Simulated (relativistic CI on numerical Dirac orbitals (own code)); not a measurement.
**Electric-dipole lines of At³⁰⁺**

Calculated at this level of theory: Dirac-Coulomb-Breit CI, KLI orbitals optimised for each configuration, model QED (radiative potential, 1s self-energy scaled to tabulated hydrogen-like ionisation energies), unscaled Slater integrals (own radial code, finite nucleus).

CI space (outside the closed core [Ar] 3d10): 4s2 4p6 4d10 4f9, 4s2 4p6 4d10 4f8 5s, 4s2 4p6 4d9 4f10, 4s2 4p6 4d10 4f7 5s2, 4s2 4p6 4d10 4f8 5p, 4s2 4p6 4d8 4f11, 4s2 4p5 4d10 4f10, 4s2 4p6 4d10 4f8 5d, 4s 4p6 4d10 4f10, 4p6 4d10 4f11, 4s 4p5 4d10 4f11. Levels of other configurations are missing.

| λ vac (Å) | Lower | Upper | A (s⁻¹) | gf | Branching (%) |
| --- | --- | --- | --- | --- | --- |
| 71.607 | 4s2 4p6 4d10 4f9 6H°_13/2 [4] | 4s2 4p6 4d10 4f8 5s 4K_11/2 [367] | 3.02e+04 | 2.78e-07 | 2.7 |
| 71.909 | 4s2 4p6 4d10 4f9 4G°_11/2 [3] | 4s2 4p6 4d10 4f8 5s 4H_9/2 [332] | 2.30e+04 | 1.78e-07 | 1.9 |
| 72.093 | 4s2 4p6 4d10 4f9 4F°_9/2 [2] | 4s2 4p6 4d10 4f8 5s 6H_7/2 [322] | 2.99e+04 | 1.87e-07 | 2.4 |
| 72.164 | 4s2 4p6 4d10 4f9 4D°_3/2 [5] | 4s2 4p6 4d10 4f8 5s 2P_1/2 [357] | 5.07e+05 | 7.91e-07 | 25.3 |
| 72.291 | 4s2 4p6 4d10 4f9 6F°_11/2 [6] | 4s2 4p6 4d10 4f8 5s 4H_9/2 [371] | 7.37e+04 | 5.77e-07 | 6.9 |
| 72.372 | 4s2 4p6 4d10 4f9 4F°_9/2 [2] | 4s2 4p6 4d10 4f8 5s 4G_9/2 [312] | 1.93e+04 | 1.52e-07 | 1.8 |
| 72.471 | 4s2 4p6 4d10 4f9 4F°_9/2 [2] | 4s2 4p6 4d10 4f8 5s 4F_7/2 [309] | 8.35e+04 | 5.26e-07 | 6.2 |
| 73.021 | 4s2 4p6 4d10 4f9 6H°_13/2 [4] | 4s2 4p6 4d10 4f8 5s 6K_11/2 [320] | 5.66e+04 | 5.43e-07 | 5.8 |
| 73.150 | 4s2 4p6 4d10 4f9 6F°_11/2 [6] | 4s2 4p6 4d10 4f8 5s 4I_13/2 [343] | 2.86e+04 | 3.21e-07 | 2.4 |
| 73.475 | 4s2 4p6 4d10 4f9 6H°_13/2 [4] | 4s2 4p6 4d10 4f8 5s 4I_13/2 [305] | 3.19e+04 | 3.61e-07 | 3.3 |
| 73.976 | 4s2 4p6 4d10 4f9 6H°_13/2 [4] | 4s2 4p6 4d10 4f8 5s 4H_11/2 [289] | 6.42e+04 | 6.33e-07 | 5.3 |
| 74.102 | 4s2 4p6 4d10 4f9 4F°_9/2 [2] | 4s2 4p6 4d10 4f8 5s 6G_7/2 [262] | 1.05e+05 | 6.89e-07 | 7.9 |
| 74.608 | 4s2 4p6 4d10 4f9 6H°_13/2 [4] | 4s2 4p6 4d10 4f8 5s 6I_11/2 [274] | 1.10e+05 | 1.10e-06 | 10.2 |
| 74.958 | 4s2 4p6 4d10 4f9 4F°_9/2 [2] | 4s2 4p6 4d10 4f8 5s 2H_11/2 [246] | 1.06e+05 | 1.08e-06 | 9.0 |
| 75.980 | 4s2 4p6 4d10 4f9 4G°_11/2 [22] | 4s2 4p6 4d10 4f8 5s 4K_13/2 [335] | 1.47e+05 | 1.78e-06 | 17.0 |
| 78.078 | 4s2 4p6 4d10 4f9 4M°_19/2 [38] | 4s2 4p6 4d10 4f8 5s 2M_17/2 [339] | 1.02e+05 | 1.68e-06 | 10.3 |
| 78.770 | 4s2 4p6 4d10 4f9 4G°_11/2 [3] | 4s2 4p6 4d10 4f8 5s 6F_11/2 [212] | 1.19e+05 | 1.32e-06 | 11.9 |
| 79.611 | 4s2 4p6 4d10 4f9 4M°_17/2 [36] | 4s2 4p6 4d10 4f8 5s 2L_17/2 [286] | 6.87e+04 | 1.18e-06 | 8.8 |
| 82.049 | 4s2 4p6 4d10 4f9 4F°_9/2 [2] | 4s2 4p6 4d10 4f8 5s 8F_11/2 [201] | 3.53e+04 | 4.28e-07 | 6.7 |
| 84.171 | 4s2 4p6 4d10 4f9 4K°_15/2 [64] | 4s2 4p6 4d10 4f8 5s 6K_17/2 [255] | 9.04e+04 | 1.73e-06 | 11.6 |

Terms are leading LS components. Brackets give the number of a level in order of energy, since labels repeat. The list gives strong lines, with weight on those to low levels, without lines whose two gauges differ by over a factor of 2.5, among the lowest 400 of 9462 levels, so that lines to higher ones, which can be the strongest, are missing. Levels whose partners in the same complex of configurations lie outside the list can be far off, and so can their lines. Rates are taken at the computed energies, electric ones in the length gauge.

At this charge energies of transitions that change n are usually good to better than 1 %, and those within a shell (Δn = 0) to a few per cent. Terms inside the open d or f shell come out 10 to 20 % too wide with unscaled integrals.

LS names give the leading component of a level, which can be under half, so a name can repeat, a term be missing and a line seem to break the LS rules.

Run time: the run behind this took 13 s on one thread (processor not recorded).
